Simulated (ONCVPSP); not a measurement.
Building the ONCV potential for Ce (LDA (Perdew-Zunger), fully relativistic).

Ce (Z = 58), optimised norm-conserving Vanderbilt (ONCV), made with ONCVPSP 4.0.1 (LDA (Perdew-Zunger), fully relativistic). Core [Kr] 4d10, reference 4f0.5 5s2 5p6 5d1.5 6s2. Waves: 5s+6s: rc 2.30 bohr, ncon 4, nbas 8, qcut 3.9 1/bohr, 2 projectors; 5p: rc 2.70 bohr, ncon 4, nbas 7, qcut 6.4 1/bohr, 2 projectors, debl 3 Ha; 5d: rc 2.80 bohr, ncon 4, nbas 7, qcut 3.2 1/bohr, 2 projectors, debl 3.6 Ha; 4f: rc 1.60 bohr, ncon 4, nbas 9, qcut 11 1/bohr, 3 projectors, debl 1.4 Ha. Local part: polynomial inside 1.25 bohr (lpopt 5, dvloc0 3 Ha). Core correction: Teter function, fcfact 1.75, rcfact 1.45.

Open shells are filled in proportion to 2j + 1.

All-electron outer shells of the reference configuration (LDA (Perdew-Zunger), scalar-relativistic, ld1.x):

```csv
shell,level (eV),outermost node (bohr),outermost maximum (bohr)
4d,-114.17,0.31,0.66
5s,-42.39,0.75,1.35
5p,-24.59,0.80,1.53
4f,-8.55,–,0.70
6s,-4.03,1.79,3.63
5d,-3.69,0.91,2.12
```

What the tests gave:

| Item | Value |
| --- | --- |
| Cutoffs needed | 50 Ha and 55 Ha (the cutoffs (Ha) at which the residual kinetic energy of the hardest occupied pseudo-wave falls to 1 and 0.1 mHa per electron) |
| Ghost test | ghosts flagged at negative energy: s at -8.9 eV; GHOST(+) flagged for p3/2 at 125.2 eV, p1/2 at 128.3 eV, d5/2 at 345.8 eV; a true bound ghost makes a file unfit for plane-wave use |
| Configuration tests | 3 of 4 tests not solved or not reliable |
| rms error of d²Exc/dni dnj | 16.66 mHa without and 10.31 mHa with the model core |

Generation and tests took about 10 s on one core of a shared server CPU.
